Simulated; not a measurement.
Neutral nobelium, configuration [Rn] 5f14 7s2. All-electron calculation, scalar-relativistic Kohn-Sham, PBE, spin-unpolarised, spherical densities, finite nucleus; Fermi nuclear charge, rms radius 5.9 fm (estimated from 0.836 A^(1/3) + 0.57 fm). Program: a radial shooting solver on a logarithmic mesh with Libxc functionals.

Unscreened Slater integrals over Kohn-Sham orbitals (eV). Empty in this configuration: 7p.

integral      value
F0(7s,7s)    6.5244
F0(7s,5f)    8.4038
G3(7s,5f)   0.37497
F0(7s,6p)    8.1671
G1(7s,6p)   0.78639
F0(7s,6s)    8.3392
G0(7s,6s)   0.25157
F0(7s,7p)    4.6433
G1(7s,7p)    2.1374
F0(5f,5f)    23.663
F2(5f,5f)    11.558
F4(5f,5f)    7.5094
F6(5f,5f)    5.5042
F0(5f,6p)    17.976
F2(5f,6p)    7.5795
G2(5f,6p)    4.8015
G4(5f,6p)    3.5275
F0(5f,6s)    21.455
G3(5f,6s)    6.4600
F0(5f,7p)    5.1157
F2(5f,7p)   0.47942
G2(5f,7p)   0.11096
G4(5f,7p)  0.095704
F0(6p,6p)    15.678
F2(6p,6p)    8.5045
F0(6p,6s)    17.449
G1(6p,6s)    10.381
F0(6p,7p)    5.0466
F2(6p,7p)   0.76058
G0(6p,7p)   0.11518
G2(6p,7p)   0.15178
F0(6s,6s)    20.285
F0(6s,7p)    5.0974
G1(6s,7p)   0.20322
F0(7p,7p)    3.8593
F2(7p,7p)    2.0139

Timing: the run behind this took 0.26 s of wall time on one thread (processor not recorded).
